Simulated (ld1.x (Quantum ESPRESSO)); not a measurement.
## Logarithmic derivatives: Np (Z = 93), TM

| Quantity | Value |
| --- | --- |
| Element | neptunium |
| Generator | ld1.x (Quantum ESPRESSO) 7.5 |
| Type | norm-conserving Troullier–Martins (Kleinman–Bylander form) |
| Functional | PBE |
| Relativity | scalar-relativistic |
| Frozen core | [Xe] 4f14 5d10 |
| Valence charge | 15 |
| Reference configuration | 5f4 6s2 6p6 6d2 7s1 7p0 |
| Partial waves | 6p (bound): rc 3.05 bohr; 6d (bound): rc 2.70 bohr; 5f (bound): rc 1.15 bohr; 6s (bound): rc 2.00 bohr |
| Local potential | the s channel |
| Core correction | a·sin(br)/r model core inside 1.05 bohr |

Occupied shells without a wave of their own: 7s. They enter only through the test configuration that unscreens the potential, and ld1.x also counts them in the model core charge.

The phase is arctan(r·u′/u) with u = r·R(r), unwrapped; energies in Ry, scanned from -6 to 5 Ry. A pole is an energy at which the radial function vanishes at the test radius. The pseudo phase is shifted by a multiple of π to meet the all-electron one at the reference energy, and phase errors are pseudo minus all-electron; the curves can meet again beyond the range given. Levels narrower than the energy grid can be missing from the lists of poles.

Task: For each channel, where are the poles, and over which energies does the pseudopotential scatter like the atom?

Result:

| channel | radius (bohr) | reference energy (Ry) | poles, all-electron | poles, pseudo | unbroken range about the reference energy with phases within 0.05 rad | phase error 1 Ry above the reference energy (rad) |
| --- | --- | --- | --- | --- | --- | --- |
| s | 3.32 | -3.61 | -3.59, 1.57 | -3.59, 1.09 | below -0.8 | -0.001 |
| p | 3.32 | -1.71 | -1.59, 3.06 | -1.59, 2.53 | below 0.1 | -0.006 |
| d | 3.32 | -0.13 | 0.57 | 0.57, 4.80 | below 1.9 | -0.004 |
| f | 3.32 | -0.26 | -0.19, 3.18 | -0.19, 3.13 | below 1.3 | -0.006 |

The potential misses its own reference levels by up to 0.5 eV. ld1.x takes every shell without a wave as core, so the model core holds the 7s electrons as well and exchange and correlation see them twice. This cancels in the reference configuration, but the file is broken for other ones, and its errors say nothing about a proper core correction.

Phases in the s channel:

| E (Ry) | all-electron | pseudo |
| --- | --- | --- |
| -6.00 | 1.438 | 1.438 |
| -5.74 | 1.434 | 1.434 |
| -5.48 | 1.430 | 1.430 |
| -5.22 | 1.425 | 1.425 |
| -4.96 | 1.420 | 1.420 |
| -4.70 | 1.414 | 1.414 |
| -4.44 | 1.407 | 1.407 |
| -4.18 | 1.398 | 1.398 |
| -3.92 | 1.381 | 1.381 |
| -3.66 | 1.195 | 1.195 |
| -3.40 | -1.725 | -1.725 |
| -3.14 | -1.750 | -1.750 |
| -2.88 | -1.766 | -1.766 |
| -2.62 | -1.781 | -1.782 |
| -2.36 | -1.798 | -1.799 |
| -2.10 | -1.819 | -1.821 |
| -1.84 | -1.845 | -1.848 |
| -1.58 | -1.880 | -1.885 |
| -1.32 | -1.928 | -1.938 |
| -1.06 | -2.002 | -2.022 |
| -0.80 | -2.127 | -2.176 |
| -0.54 | -2.380 | -2.527 |
| -0.28 | -2.966 | -3.360 |
| -0.02 | -3.803 | -4.112 |
| 0.24 | -4.252 | -4.417 |
| 0.50 | -4.451 | -4.559 |
| 0.76 | -4.557 | -4.642 |
| 1.02 | -4.624 | -4.700 |
| 1.28 | -4.671 | -4.746 |
| 1.54 | -4.708 | -4.787 |
| 1.80 | -4.739 | -4.830 |
| 2.06 | -4.767 | -4.880 |
| 2.32 | -4.795 | -4.947 |
| 2.58 | -4.823 | -5.056 |
| 2.84 | -4.855 | -5.282 |
| 3.10 | -4.894 | -5.935 |
| 3.36 | -4.945 | -7.005 |
| 3.62 | -5.019 | -7.436 |
| 3.88 | -5.143 | -7.600 |
| 4.14 | -5.393 | -7.685 |
| 4.40 | -5.993 | -7.738 |
| 4.66 | -6.869 | -7.775 |
| 4.92 | -7.317 | -7.803 |

Cost: the calculation behind this took 4.9 s (wall time) on one thread (processor not recorded).
